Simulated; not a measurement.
A set of 12 reactions (hydrolysis), with CCSD(T)/CBS values in kJ/mol:

```csv
reaction,ΔE
`N[CH]([AsH2])[InH2]` + H₂O → `O[AsH2]` + `N[CH2][InH2]`,21.4
`CO[SiH](Cl)C#N` + H₂O → `CO[SiH](O)Cl` + `C#N`,-72.6
`[CH3][GaH2]` + H₂O → `[OH][GaH2]` + CH₄,-83.1
`FC(Cl)(Cl)I` + H₂O → `OC(F)(Cl)Cl` + HI,-22.6
`C[O][V](=[O])([OH])[F]` + H₂O → `[O]=[V]([OH])([OH])[F]` + CH₃OH,22.4
`[O]=[Mo]([F])(=[S])[Cl]` + H₂O → `[O]=[Mo]([OH])(=[S])[Cl]` + H–F,13.4
`[CH3][Al]([OH])[SiH2]O` + H₂O → `[CH3][Al]([OH])[OH]` + `O[SiH3]`,-149.9
`C[O][Ti]([Cl])([Cl])[Cl]` + H₂O → `[OH][Ti]([Cl])([Cl])[Cl]` + CH₃OH,32.1
`F[BH][GeH2][SH]` + H₂O → `[OH][GeH2][SH]` + `BF`,-44.2
`[F][Ti]([SH])([SH])[SH]` + H₂O → `[OH][Ti]([SH])([SH])[SH]` + H–F,35.2
`COCCC#N` + H₂O → `COCCO` + `C#N`,65.8
`CC(C)[Si]O` + H₂O → `O[Si]O` + `CCC`,-170.5
```

Program: an electronic-structure code. Geometries: PBE0-D4/def2-TZVP. ΔE: electronic, gas phase. CBS: MP2 limit from def2 TZ/QZ plus the TZ coupled-cluster correction, frozen cores. This one scheme is used for every species. Functionals use def2-TZVPP. B3LYP here is the variant with VWN-RPA as its local correlation; programs differ in this. Elements past krypton have def2 core potentials. For As, Ga, Ge, I, In, Mo, Ti, V outer-core shells are correlated without core-valence functions, which leaves a few kJ/mol of doubt a bond. Scalar relativity is left out up to krypton. Each species was taken in one conformer, which may not be the lowest.

Problem. Give the mean, mean absolute and largest difference (level minus CCSD(T)/CBS, kJ/mol) for: PBE-D4, r2SCAN-D4, B3LYP-D4, ωB97X-V, PBE, r2SCAN, PBE0, HF/def2-TZVPP, SCS-MP2/def2-TZVPP, CCSD/def2-TZVPP, CCSD(T)/def2-TZVPP, HF/def2-QZVPP, MP2/CBS(def2), CCSD/CBS(def2). (Best estimate.)

Solution. The calculation gave: 
```tsv
level	mean	mean absolute	largest
PBE-D4	2.9	7.3	22.3
r2SCAN-D4	-3.7	6.9	-21.6
B3LYP-D4	-3.8	5.9	-14.9
ωB97X-V	-6.3	8.7	-22.2
PBE	0.3	8.5	19.4
r2SCAN	-4.4	8.0	-22.4
PBE0	-2.1	7.4	-22.2
HF/def2-TZVPP	-18.1	20.1	-46.5
SCS-MP2/def2-TZVPP	-5.5	6.1	-15.5
CCSD/def2-TZVPP	-5.9	6.2	-20.0
CCSD(T)/def2-TZVPP	-3.6	3.8	-15.2
HF/def2-QZVPP	-18.0	20.6	-45.3
MP2/CBS(def2)	1.5	5.4	13.2
CCSD/CBS(def2)	-2.3	2.7	-5.8
```

The largest T1 diagnostic in the set is 0.032, for `[O]=[V]([OH])([OH])[F]` (customary mark 0.02).

CCSD(T)/CBS is a level of theory with its own doubt, and the functionals carry their triple-zeta basis error, so these figures describe this set and don't rank the functionals.

Wall-clock times of runs on species here (2 to 13 atoms): PBE-D4/def2-TZVPP single point (34 runs), 0.2 to 6.5 s each on 2 to 8 threads, plus one NVIDIA H100 GPU for one of the runs; B3LYP-D4/def2-TZVPP single point (34 runs), 0.25 to 11 s each on 2 to 8 threads, plus one NVIDIA H100 GPU for one of the runs; MP2/def2-QZVPP single point (24 runs), 3.3 to 27 s each on 2 to 8 threads, plus one NVIDIA H100 GPU for 4 of the runs; PBE0-D4/def2-TZVP vibrational analysis (29 runs), 0.8 s to 3 min each on 2 to 8 threads, plus one NVIDIA H100 GPU for one of the runs. They ran on various AMD EPYC, Arm Neoverse and Intel Xeon processors (where recorded). Some hosts and some GPUs were shared with other jobs. The program was a development build.
